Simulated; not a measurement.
Someone proposes this structure and relaxes it. [HfH3(OH)2]−, start shape: square pyramidal, O at the apex, trans H/H, H/O.

```xyz
8

Hf    -0.2930     0.0000    -0.4577
O     -0.2930     0.0000     1.8988
H     -1.1722     0.0000     2.3087
O      2.0119     0.0000    -0.9476
H      2.5957     0.0000    -0.1729
H     -0.2930     1.9702    -0.8764
H     -2.2633     0.0000    -0.8764
H     -0.2930    -1.9702    -0.8764
```
Charge -1, spin multiplicity 1.

Question: What does the optimisation end at, by PBE0/def2-TZVPD with def2 ECPs, restricted?

Answer: After 18 energy evaluations the energy has fallen by 195.3 kJ/mol and the intended bonds are there, in a shape that is five-coordinate with largest angles of 141° and 140°. The end point (Cs): first-order saddle, 125i cm⁻¹. The lowest imaginary mode moves mainly H3. The symmetry of the start probably held the run here.
Displaced along the imaginary mode, the structure relaxes by a further 1.07 kJ/mol and now the bonds are those of the previous point, in a shape that is five-coordinate with largest angles of 144° and 137° (now against before: sorted bond angles differing by up to 12°; H–O–Hf–O torsions 10/120° against 0/180°). The end point (C1): minimum.

Final distances Hf1–O2 2.003 Å, Hf1–O4 1.980 Å, Hf1–H6 1.938 Å, Hf1–H7 1.921 Å, Hf1–H8 1.946 Å; angles at Hf1 76, 80, 85, 94, 107, 107, 111, 112, 137, 144°.

Another start of this set ends 1.09 kJ/mol lower at this level (distorted trigonal bipyramidal, trans O/O; that end against this one: sorted bond angles differing by up to 51°; H–O–Hf–O torsions 0° against 10/120°; C2v). Spin–orbit coupling is left out, which matters for heavy atoms. Bonds are judged by distance (1.2 times the sum of covalent radii, 1.32 for bridging hydrogen, 1.5 where pieces are held stiffly; atoms across a flat four-ring of two O, N, S or halogen bridges, and doubly bridged s-block atoms, are not joined).
